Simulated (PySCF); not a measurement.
MLi for M along the sixth-period p block

CCSD(T) with double-zeta basis sets in PySCF, for the lowest determinant that a PBE0 search found; no spin–orbit coupling. De refers to high-spin ground-configuration atoms.

| M | basis | reference, frozen orbitals | state (unpaired electrons) | Re (Å) | ωe (cm⁻¹) | De (eV) |
| --- | --- | --- | --- | --- | --- | --- |
| Tl | def2-SVP | RHF, 4 | singlet (closed shell) | 3.053 | 246 | 0.83 |
| Pb | cc-pVDZ/cc-pVDZ-PP | UHF, 4 | quartet (σ ↑, π ↑↑) | 2.664 | 348 | 1.33 |
| Bi | def2-SVP | UHF, 4 | triplet (π ↑↑) | 2.747 | 347 | 1.01 |
| At | cc-pVDZ/cc-pVDZ-PP | RHF, 4 | singlet (closed shell) | 2.525 | 464 | 3.27 |

Task: By what factor does the well depth vary along the series?

Result: At CCSD(T) it runs from 0.83 eV (LiTl) to 3.27 eV (LiAt), a factor of 3.94.

The rows differ in basis set, which adds steps of its own.

The state changes along the series, so neighbouring rows are not always alike in their bonding.

Correlated steps freeze 4 core orbitals. Correlated levels converge slowly with the basis: in double zeta they bind strong bonds too weakly, by up to about 1 eV, and carry superposition errors of some tenths. Spin–orbit coupling is left out, which matters for elements this heavy, above all for dissociation energies. Where the molecule has an RHF reference, its open-shell atoms are computed with UHF. States were picked by a PBE0 search and need not be the measured ground states.
